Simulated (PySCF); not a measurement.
Al(F)2(OH)(AsH3) (AlAsF2H4O), SMILES [AsH3].[OH][Al]([F])[F] (of its parts, which are bonded in the computed structure), neutral, multiplicity 1. Atoms are numbered in the order given.

```xyz
9

Al    -0.0278     0.5649     0.9890
F      1.5280     0.3214     1.5577
F     -1.2164    -0.2897     1.8015
O     -0.4233     2.0273     0.2008
H     -0.5186     2.9008     0.5820
As     0.0400    -0.7157    -1.2047
H      0.3403    -2.1869    -1.2526
H      1.0146    -0.2401    -2.2422
H     -1.2137    -0.7019    -2.0295
```
Charge 0, spin multiplicity 1.

Geometry: ωB97X-D3(BJ)/def2-SVP. The geometry has at least one imaginary mode, so it is a saddle point at that level. The structure was generated by enumeration; whether it is a known compound was not checked. The values are those of a single conformer.

Method: PBE/pcSseg-1 in PySCF.

GIAO shieldings, no solvent; atoms listed in one row are averaged. δ = σ(ref) − σ: ¹⁹F against CFCl3 (σ = 133.6 ppm); ¹⁷O against H2O (σ = 334.3 ppm); ¹H against TMS (σ = 31.49 ppm); ⁷⁵As against AsH3 (σ = 1870.9 ppm), references at their B3LYP-D3(BJ)/def2-TZVP geometries, non-relativistic.

Computed chemical shifts:
```csv
nucleus,atoms,count,δ (ppm)
¹⁹F,F3,1,-191.2
¹⁹F,F2,1,-192.6
¹⁷O,O4,1,29.1
¹H,"H7, H8, H9",3,3.74
¹H,H5,1,1.38
⁷⁵As,As6,1,123.3
```
